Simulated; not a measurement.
Al(PH3)Me3 (C₃H₁₂AlP), relaxed as a singlet with RKS r2SCAN-D4/def2-SVP, starting from the GFN2-xTB geometry. Force threshold 0.02 eV/Å.

Start:

Cartesian coordinates in Å:
```
Al 0.4172 0.0939 0.4868
C 1.5659 1.3189 -0.6030
C 0.8914 -1.8472 0.6041
C -0.9466 0.8633 1.7317
P -1.3095 -0.2824 -1.4580
H -0.8560 -0.7352 -2.6846
H -2.0707 0.7347 -2.0087
H -2.3633 -1.1799 -1.4128
H 2.3750 1.7816 -0.0282
H 0.9969 2.1515 -1.0357
H 2.0526 0.8078 -1.4424
H 1.7349 -2.0557 1.2711
H 1.1750 -2.2660 -0.3699
H 0.0615 -2.4615 0.9737
H -1.8210 0.2092 1.8419
H -1.3280 1.8321 1.3867
H -0.5753 1.0348 2.7473
```

```json
{"step": "1", "energy (eV)": "-19182.0188", "largest force component (eV/Å)": "0.891", "SCF passes": "17"}
{"step": "2", "energy (eV)": "-19182.1366", "largest force component (eV/Å)": "0.423", "SCF passes": "17"}
{"step": "3", "energy (eV)": "-19182.1509", "largest force component (eV/Å)": "0.115", "SCF passes": "18"}
{"step": "4", "energy (eV)": "-19182.1553", "largest force component (eV/Å)": "0.079", "SCF passes": "18"}
{"step": "5", "energy (eV)": "-19182.1564", "largest force component (eV/Å)": "0.034", "SCF passes": "18"}
{"step": "6", "energy (eV)": "-19182.1568", "largest force component (eV/Å)": "0.008", "SCF passes": "18"}
{"step": "7", "energy (eV)": "-19182.1571", "largest force component (eV/Å)": "0.020", "SCF passes": "18"}
{"step": "8", "energy (eV)": "-19182.1572", "largest force component (eV/Å)": "0.012", "SCF passes": "18"}
```

Force components are those of the run's own axes.

End:

```xyz
17

Al    0.321    0.070    0.364
C     1.550    1.304   -0.579
C     0.888   -1.813    0.600
C    -0.931    0.838    1.692
P    -1.370   -0.299   -1.558
H    -0.925   -0.844   -2.792
H    -2.085    0.809   -2.088
H    -2.481   -1.162   -1.361
H     2.377    1.592    0.098
H     1.075    2.249   -0.896
H     2.029    0.859   -1.469
H     1.643   -1.874    1.407
H     1.366   -2.249   -0.295
H     0.068   -2.488    0.900
H    -1.745    0.151    1.985
H    -1.398    1.785    1.367
H    -0.383    1.074    2.623
```

By distances, no bond broke or formed. The bond that changes most is Al1–P5, from 2.63 to 2.59 Å (atoms count from 1).

The force fell under the threshold at step 6, but the optimiser went on. No frequencies were taken in this run, so the end may be a saddle point.

Run time 9 s (4 threads of Intel Xeon 6975P-C on a shared host).
